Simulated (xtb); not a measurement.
Someone meant to run xtb with GFN2-xTB on H6OSi2, charge -1, doublet, geometry from GFN2-xTB (a state made from the parent by changing its charge; the spin is typed, not shown lowest), atoms displaced at random by about 0.06 Å a coordinate.

xtb was given this input:
```
$ xtb mol.xyz --gfn 2 --chrg -1 --uhf 1 --opt --iterations 3 --json

# file mol.xyz
9

Si     1.61726953    -0.28527434     0.01233475
O     -0.14688022     0.02403669    -0.13315691
Si    -1.63850466     0.28670077    -0.05597503
H      1.85557630    -0.77569896    -1.32980405
H      2.12096986     0.95428759     0.37479700
H      1.65400071    -1.30064407     1.14719987
H     -2.36609500    -0.44467831     0.89419451
H     -2.22839249    -0.08046689    -1.49454065
H     -2.06162956     1.72671535     0.19698100
```

What the program printed (banner, timings and long lists left out):

```
          :  Broyden damping             0.4000000          :
          :  net charge                         -1          :
          :  unpaired electrons                  1          :
          ...................................................

 iter      E             dE          RMSdq      gap      omega  full diag
   1    -10.7664941 -0.107665E+02  0.706E+00    1.25       0.0  T
   2    -10.8575406 -0.910466E-01  0.407E+00    0.72       1.0  T
   3    -10.8512749  0.626579E-02  0.320E+00    1.26       1.0  T

   *** convergence criteria cannot be satisfied within 3 iterations ***

         #    Occupation            Energy/Eh            Energy/eV
      -------------------------------------------------------------
         1        2.0000           -0.5404857             -14.7074
       ...           ...                  ...                  ...
         5        2.0000           -0.2771683              -7.5421
         6        2.0000           -0.2759020              -7.5077
         7        2.0000           -0.2439998              -6.6396
         8        2.0000           -0.2401907              -6.5359
         9        2.0000           -0.2180960              -5.9347
ERROR STOP

Error termination. Backtrace:
        10        2.0000           -0.2121592              -5.7731
        11        1.0000           -0.0137639              -0.3745 (HOMO)
        12                          0.0326672               0.8889 (LUMO)
        13                          0.0413225               1.1244
        14                          0.0582450               1.5849
        15                          0.0739411               2.0120
        16                          0.0819209               2.2292
       ...                                ...                  ...
        28                          1.2939357              35.2098
      -------------------------------------------------------------
                  HL-Gap            0.0464311 Eh            1.2635 eV
             Fermi-level           -0.0517550 Eh           -1.4083 eV

########################################################################
[ERROR] Program stopped due to fatal error
-3- Single point calculation terminated
-2- xtb_calculator_singlepoint: Electronic structure method terminated
-1- scf: Self consistent charge iterator did not converge
########################################################################

abnormal termination of xtb
```

Question: Diagnose this run.

Answer: --iterations 3 is too few SCF cycles. The run doesn't converge: `-1- scf: Self consistent charge iterator did not converge`. Mend: leave the default.
```diff
-$ xtb mol.xyz --gfn 2 --chrg -1 --uhf 1 --opt --iterations 3 --json
+$ xtb mol.xyz --gfn 2 --chrg -1 --uhf 1 --opt --json
```
The mended run converges to -10.79557 Eh.
